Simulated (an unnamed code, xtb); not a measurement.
# C4H5BCl2: 9 structures ranked

9 gas-phase structures of C4H5BCl2, from a drawn sample of its isomers (lower ones may exist). Each was relaxed with GFN2-xTB:

A. `CCC#CB(Cl)Cl`, a singlet
B. `ClB(Cl)[C@]12C[C@H]1C2`, a singlet
C. `CC=C=CB(Cl)Cl`, a singlet
D. `CC#CCB(Cl)Cl`, a singlet
E. `C=C=CCB(Cl)Cl`, a singlet
F. `CC1=C[C@@H]1B(Cl)Cl`, a singlet
G. `ClB(Cl)[C@@H]1[C@@H]2C[C@@H]21`, a singlet
H. `C=C/C=C/B(Cl)Cl`, a singlet
I. `C=C=C(C)B(Cl)Cl`, a singlet

Task: Which do you expect lowest at r2SCAN-D4/def2-SVP, and how would the others follow?

Result: Calculated order at r2SCAN-D4/def2-SVP: H (0.000), C (0.461), A (0.492), I (0.501), B (0.747), D (0.838), E (0.866), F (1.284), G (1.333) eV. Less than 1 kcal/mol parts C and A; A and I; D and E, so the order within those pairs means little.

Energies above the lowest of each column, in eV; the last columns are at PBE-D3(BJ)/def2-SVP geometries and were run for some of them only (a dash: not run or not comparable):

| structure | GFN2-xTB | HF/STO-3G | r2SCAN-D4/def2-SVP | PBE-D3(BJ)/def2-SVP | CCSD(T)/def2-SVP + ΔMP2/def2-TZVPP |
| --- | --- | --- | --- | --- | --- |
| H | 0.067 | 0.417 | 0.000 | 0.000 | 0.000 |
| C | 0.281 | 0.686 | 0.461 | 0.462 | 0.512 |
| A | 0.000 | 0.000 | 0.492 | 0.513 | 0.428 |
| I | 0.308 | 0.785 | 0.501 | 0.495 | 0.529 |
| B | 0.252 | 0.787 | 0.747 | 0.692 | – |
| D | 0.279 | 0.447 | 0.838 | 0.810 | – |
| E | 0.645 | 1.239 | 0.866 | – | – |
| F | 0.891 | 1.366 | 1.284 | – | – |
| G | 0.816 | 1.392 | 1.333 | – | – |

CCSD(T)/def2-SVP + ΔMP2/def2-TZVPP puts H lowest of those it was run on; GFN2-xTB picks A, HF/STO-3G picks A. CCSD(T)/def2-SVP + ΔMP2/def2-TZVPP orders those it was run on as H (0.000), A (0.428), C (0.512), I (0.529) eV. Less than 1 kcal/mol parts C and I, so the order within that pair means little. Flexible structures stand in one conformer each, not always the lowest. Frequencies (GFN2-xTB) were run for A, C, H, I alone. ΔMP2 is the change of the MP2 energy from the smaller to the larger basis.

Over these structures GFN2-xTB departs from r2SCAN-D4/def2-SVP by 0.178 eV on average once a common shift is removed. The r2SCAN-D4/def2-SVP energy: about 1.4 s on a shared host (unnamed code).

Hardware for the timed runs behind this: 4 threads of Arm Neoverse V2. The machines were shared with other jobs. The unnamed code was a development build.
